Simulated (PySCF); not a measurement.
Which determinant of FrO lies lowest?

Unrestricted PBE0; basis Fr cc-pVTZ-X2C, O cc-pVTZ-DK; spin-free X2C with a Gaussian nucleus; PySCF 2.14. Outer shells of the fragments: Fr 7s1; O 2s2 2p4.

Followed along the bond (rough minima from three points):

```json
{"2Ms+1": "2", "unpaired": "σ ↑", "⟨S²⟩ at the start": "0.76", "R at minimum (Å)": "2.36", "Te (eV)": "0.00"}
{"2Ms+1": "2", "unpaired": "π ↑", "⟨S²⟩ at the start": "0.76", "R at minimum (Å)": "2.55", "Te (eV)": "0.14"}
{"2Ms+1": "4", "unpaired": "σ ↑↑, π ↑", "⟨S²⟩ at the start": "3.75", "R at minimum (Å)": "none in the scan", "Te (eV)": "≤ 3.03"}
```

Solutions found at the starting distance of 2.805 Å, counted from the lowest of them; the search is not exhaustive and high or unbound solutions are not listed, so other states can lie among these:

```csv
2Ms+1,unpaired,term,E (eV),⟨S²⟩,⟨Lz²⟩,μ (D)
2,π ↑,²Π,0.00,0.76,1.09,-9.22
2,σ ↑,²Σ⁺,0.15,0.76,0.07,-10.03
4,"σ ↑↑, π ↑",⁴Π,2.83,3.75,1.08,1.06
2,"σ ↓, π ↑↑",mixed,2.89,1.75,0.07,1.16
2,"σ ↑↑, π ↓",mixed,3.57,1.75,1.08,1.15
2,"σ ↑, π ↑↓",mixed,3.62,1.75,2.08,0.99
```

A term symbol is given only where ⟨S²⟩ and ⟨Lz²⟩ are close to those of a pure state; real π, δ and φ orbitals otherwise mix terms. A positive dipole means Fr(−)O(+).

Problem. Compare the gap between the two lowest followed solutions at the starting distance with the gap between their minima.

Solution. At PBE0 the second solution (doublet, unpaired electrons π ↑) lies -0.15 eV from the first (doublet, unpaired electrons σ ↑) at 2.805 Å and +0.14 eV at the minima; the two curves relax by different amounts, since their minima lie near 2.55 and 2.36 Å.

These are scalar-relativistic numbers at best; spin–orbit coupling would shift them, the dissociation energy most. Counting both spins, an empty level lies below a filled one in some of these solutions, because spin and occupation are held.

Time and hardware: the PySCF run behind this (2 atoms in its input) needed 3.4 min of wall time on 2 threads (processor not recorded).
